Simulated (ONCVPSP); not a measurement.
## Building the ONCV potential for Lu (PBEsol, fully relativistic).

Input for ONCVPSP 4.0.1:

```
# ATOM AND REFERENCE CONFIGURATION
# atsym  z   nc   nv     iexc    psfile
  Lu 71.00    9    3  -116133      upf
#
#   n    l    f
    1    0    2.00
    2    0    2.00
    2    1    6.00
    3    0    2.00
    3    1    6.00
    3    2   10.00
    4    0    2.00
    4    1    6.00
    4    2   10.00
    4    3   14.00
    5    0    2.00
    5    1    6.00
#
# PSEUDOPOTENTIAL AND OPTIMIZATION
# lmax
    3
#
#   l,   rc,      ep,       ncon, nbas, qcut
    0    1.70    0.00    4    8    8.50
    1    0.60    0.00    5    8   13.00
    2    1.60    0.09    4    7    6.70
    3    0.80    0.00    4    8   19.40
#
# LOCAL POTENTIAL
# lloc, lpopt,  rc(5),   dvloc0
    4    2    0.40    0.00
#
# VANDERBILT-KLEINMAN-BYLANDER PROJECTORs
# l, nproj, debl
    0    2    3.20
    1    2    1.60
    2    2    0.40
    3    2    3.40
#
# MODEL CORE CHARGE
# icmod, fcfact, rcfact
    2    0.50    0.95
#
# LOG DERIVATIVE ANALYSIS
# epsh1, epsh2, depsh
   -5.00    5.00    0.04
#
# OUTPUT GRID
# rlmax, drl
    6.00    0.01
#
# TEST CONFIGURATIONS
# ncnf
    4
# nvcnf
#   n    l    f
    5
    4    3   14.00
    5    0    2.00
    5    1    6.00
    5    2    1.00
    6    0    2.00
#
    5
    4    3   14.00
    5    0    2.00
    5    1    6.00
    5    2    1.00
    6    0    1.00
#
    4
    4    3   14.00
    5    0    2.00
    5    1    6.00
    5    2    1.00
#
    5
    4    3   14.00
    5    0    1.00
    5    1    6.00
    5    2    1.00
    6    0    2.00
#
```

Command:

```bash
oncvpspr.x < Lu.dat > Lu.out
```

Resulting log (shortened: citation, most of the input echo, consistency checks and plot data are left out):

```
[... start of the log left out ...]
         0.00010     0.00272       26.85
         0.00001     0.00027       30.05

Calculating optimized projector #   2

 for l=   0

    Fraction of norm inside rc  0.031551
    Optimizing pswf for qcut=   8.50 a_B^-1,  ecut=  36.09 Ha
    Residual kinetic energy error=  7.98D-08 Ha

    Energy error per electron        Cutoff
         Ha          eV             Ha
         0.01000     0.27211       13.57
         0.00100     0.02721       20.08
         0.00010     0.00272       25.39
         0.00001     0.00027       29.39

WARNING wellstate: negative energy specified for n= 6 l=  1
WARNING scattering state with energy  0.25000000
WARNING will be used for the first projector

   Wellstate for l =  1  n =  7 kap= -2
     eigenvalue =   0.2500
     asymptotic potential =   0.7500
     half-point radius =  3.5624

Calculating optimized projector #   1

 for l=   1

    Fraction of norm inside rc  0.055988
    Optimizing pswf for qcut=  12.97 a_B^-1,  ecut=  84.10 Ha
    Residual kinetic energy error=  1.76D+00 Ha
 ERROR pspot:  first pseudo wave function has node,          program will stop
 ERROR pspot: try changing psp parameters for this l
```

The run stopped because the optimised pseudo-wave of the first projector has a node, so the radial equation cannot be inverted for a potential.

The run took about 1.7 s on one core of a shared server CPU.
